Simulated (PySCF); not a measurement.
Dipole response of Pu (plutonium, neutral)

[Rn] 5f6 7s2, high-spin 7F determinant. Calculation: PySCF 2.14, in ANO-RCC-VTZP (9s8p6d4f2g1h, 120 functions); the spin-free X2C one-electron Hamiltonian (Gaussian nucleus). Coupled (time-dependent) response in atomic units; α is the mean over directions. The basis has no added diffuse functions, which lowers α and C₆.

```
method  mean α (bohr³)         α xx, yy, zz  C₆ (like pair)  S(−4)
  BP86           142.6  144.9, 144.9, 137.8            2270   8067
```

S(−4) is the Cauchy moment in α(ω) = α(0) + S(−4) ω² + …

Reference α: 132 ± 20 bohr³ (recommended; Schwerdtfeger and Nagle, table of static dipole polarizabilities (2023 update)).

Spin-orbit coupling is absent.

α(iu) at BP86:

```tsv
u (hartree)	α(iu) (bohr³)
0	142.6
0.0500	125.4
0.100	93.71
0.200	49.53
0.300	30.22
0.500	16.22
0.750	10.32
1.00	7.572
1.50	4.797
2.00	3.367
3.00	1.944
5.00	0.9033
```

The components differ because the open shell of this determinant is not spherical; for a pure term their mean is the scalar polarisability.

Spin-orbit coupling, absent here, splits the open shell strongly.

Time and hardware: the PySCF run behind this took 35 s of wall time on 2 threads of Arm Neoverse V1. The host was shared with other jobs. Work shared with other runs, such as the integrals, isn't counted.
